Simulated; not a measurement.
Species: Og I. Configuration: [Rn] 5f14 6d10 7s2 7p6 (a chosen configuration; the ground configuration is not known). All-electron calculation, Dirac Kohn-Sham, PBEsol, spin-unpolarised, spherical densities, finite nucleus; Fermi nuclear charge, rms radius 6.14 fm (estimated from 0.836 A^(1/3) + 0.57 fm). Program: a radial shooting solver on a logarithmic mesh with Libxc functionals.

Radial electron density D(r) = 4 pi r^2 rho(r):

r (bohr),D(r) (e/bohr)
0.002458,196.7
0.002885,210.5
0.003386,221.6
0.003973,228.9
0.004662,231.6
0.005471,229.3
0.006421,222.4
0.007535,212.0
0.008772,201.0
0.01029,191.1
0.01208,186.3
0.01418,189.2
0.01664,200.2
0.01952,216.6
0.02291,232.7
0.02688,241.3
0.03155,237.5
0.03702,223.1
0.04345,207.5
0.05099,203.1
0.05983,216.0
0.06965,236.9
0.08174,248.8
0.09592,235.7
0.1126,203.9
0.1321,179.6
0.155,181.3
0.1819,196.0
0.2135,191.5
0.2505,155.4
0.294,111.1
0.345,87.51
0.4049,85.92
0.4751,85.79
0.5531,75.22
0.6491,57.53
0.7617,42.09
0.8939,31.73
1.049,24.46
1.231,18.46
1.445,13.37
1.695,9.367
1.989,6.429
2.334,4.331
2.74,2.827
3.215,1.740
3.743,1.005
4.392,0.4963
5.154,0.2084
6.048,0.07296
7.098,0.02066
8.329,0.004520
9.775,0.0007309

D(r) has 5 maxima, at r = 0.00470, 0.0278, 0.0817, 0.194, 0.442 bohr, and minima at 0.0124, 0.0490, 0.141, 0.377 bohr, inside which lie 2.36, 10.38, 30.19, 63.89 electrons.

Cost: the run behind this took 0.27 s of wall time on one thread (processor not recorded).
